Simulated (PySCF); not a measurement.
Changes within a family of molecules, several properties at once.

PySCF, PBE0/def2-SVPD, density fitting, gas phase; each molecule at its own GFN2-xTB geometry, one conformer. Singlet excitations by full TDDFT with frozen cores and triplets by Tamm–Dancoff TDDFT. 

Torsions of the conformers computed, which needn't be the lowest (atom-mapped SMILES):
- `[N:1]#[C:2][C@@H:3]([SiH3:4])[CH:5]=[O:6]`: C2–C3–C5–O6 153°
- `[N:1]#[C:2][C@@:3]([SiH3:4])([CH:5]=[O:6])[C:7]([NH2:8])=[O:9]`: C2–C3–C5–O6 134°, C2–C3–C7–N8 -76°, H–N8–C7–C3 -10°, H–N8–C7–C3 -175°
- `[H]/[N:6]=[CH:5]\[C@@:3]([C:2]#[N:1])([SiH3:4])[CH:7]=[O:8]`: C2–C3–C5–N6 157°, C2–C3–C7–O8 -174°
- `[N:1]#[C:2][C@@:3]([SiH3:4])([CH:5]=[O:6])[O:7][SiH3:8]`: C2–C3–C5–O6 140°, C2–C3–O7–Si8 -128°
- `[CH3:1][CH2:2][C@:3]([SiH3:4])([C:5]#[N:6])[CH:7]=[O:8]`: C1–C2–C3–Si4 177°, C2–C3–C7–O8 -27°
- `[CH3:1][C:2]#[C:3][C@@:4]([SiH3:5])([C:6]#[N:7])[CH:8]=[O:9]`: C3–C4–C8–O9 -169°
- `[CH3:1][O:2][C@:3]([SiH3:4])([C:5]#[N:6])[CH:7]=[O:8]`: C1–O2–C3–Si4 167°, O2–C3–C7–O8 174°
- `[N:1]#[C:2][C@:3]([SiH3:4])([CH:5]=[O:6])[CH2:7][SiH3:8]`: C2–C3–C5–O6 -149°, C2–C3–C7–Si8 60°
- `[N:1]#[C:2][C@:3]([SiH3:4])([CH:5]=[O:6])[O:7][CH:8]=[O:9]`: C2–C3–C5–O6 -144°, C2–C3–O7–C8 -147°, C3–O7–C8–O9 10°
- `[N:1]#[C:2][CH2:3][C@@:4]([SiH3:5])([C:6]#[N:7])[CH:8]=[O:9]`: C2–C3–C4–Si5 -54°, C3–C4–C8–O9 22°

Reference: `N#C[C@@H]([SiH3])C=O`, with HOMO energy -8.24 eV, LUMO energy -1.69 eV, lowest singlet excitation 4.31 eV, lowest triplet excitation 3.68 eV, mean polarisability 68.4 au and dipole moment 2.79 D.

Changes against it:

| molecule | change | Δ HOMO energy (eV) | Δ LUMO energy (eV) | Δ lowest singlet excitation (eV) | Δ lowest triplet excitation (eV) | Δ mean polarisability (au) | Δ dipole moment (D) |
| --- | --- | --- | --- | --- | --- | --- | --- |
| CC[C@]([SiH3])(C#N)C=O | H on C → C2H5 | +0.19 | +0.09 | -0.02 | -0.01 | +22.7 | -0.11 |
| CC#C[C@@]([SiH3])(C#N)C=O | H on C → propynyl | +0.47 | +0.01 | -0.08 | -0.05 | +34.7 | +2.99 |
| CO[C@]([SiH3])(C#N)C=O | H on C → OCH3 | +0.26 | -0.05 | -0.16 | -0.14 | +16.3 | +1.48 |
| N#C[C@]([SiH3])(C=O)C[SiH3] | H on C → CH2SiH3 | +0.17 | +0.01 | -0.03 | -0.01 | +37.4 | +0.17 |
| N#C[C@]([SiH3])(C=O)OC=O | H on C → OCHO | -0.20 | -0.19 | +0.12 | +0.13 | +16.7 | -0.66 |
| N#CC[C@@]([SiH3])(C#N)C=O | H on C → CH2CN | -0.37 | -0.41 | +0.02 | +0.04 | +23.3 | +0.77 |

Rows whose labels were lost:

```
row  Δ HOMO energy (eV)  Δ LUMO energy (eV)  Δ lowest singlet excitation (eV)  Δ lowest triplet excitation (eV)  Δ mean polarisability (au)  Δ dipole moment (D)
  P               +0.36               -0.34                             -0.20                             -0.12                       +17.1                -0.17
  Q               +0.03               -0.19                             -0.02                              0.00                       +21.0                -0.66
  R               +0.01               -0.39                             +0.04                             +0.12                       +28.4                +0.41
```

Question: Which row belongs to which of `N#C[C@@]([SiH3])(C=O)C(N)=O` (H on C → CONH2), `[H]/N=C\[C@]([SiH3])(C#N)C=O` (H on C → CH=NH) and `N#C[C@@]([SiH3])(C=O)O[SiH3]` (H on C → OSiH3)?

Answer: P = `[H]/N=C\[C@]([SiH3])(C#N)C=O`, Q = `N#C[C@@]([SiH3])(C=O)C(N)=O` and R = `N#C[C@@]([SiH3])(C=O)O[SiH3]`. P and Q are told apart most clearly by the mean polarisability (+17.1 against +21.0 au); P and R are told apart most clearly by the mean polarisability (+17.1 against +28.4 au); Q and R are told apart most clearly by the mean polarisability (+21.0 against +28.4 au).

Question: Fit a straight line for the change of the HOMO energy against that of the LUMO energy over the labelled rows, and test it on P, Q and R.

Answer: Over the 6 labelled rows the slope is 1.48 eV/eV, the intercept +0.22 eV, r = 0.87 and the standard error 0.17 eV. P: predicted -0.28, computed +0.36 eV; Q: predicted -0.06, computed +0.03 eV; R: predicted -0.36, computed +0.01 eV. The mean miss is 0.37 eV, against 0.14 eV for guessing the labelled rows' mean: the line is of no use for them.

Timing: 10 timed runs behind this (TDDFT PBE0/def2-SVPD; inputs of 11 to 17 atoms) took 17 s to 1.9 min of wall time each (median 88 s), on one thread of Arm Neoverse N1 or Arm Neoverse V1. The hosts were shared with other jobs, which can slow a run.
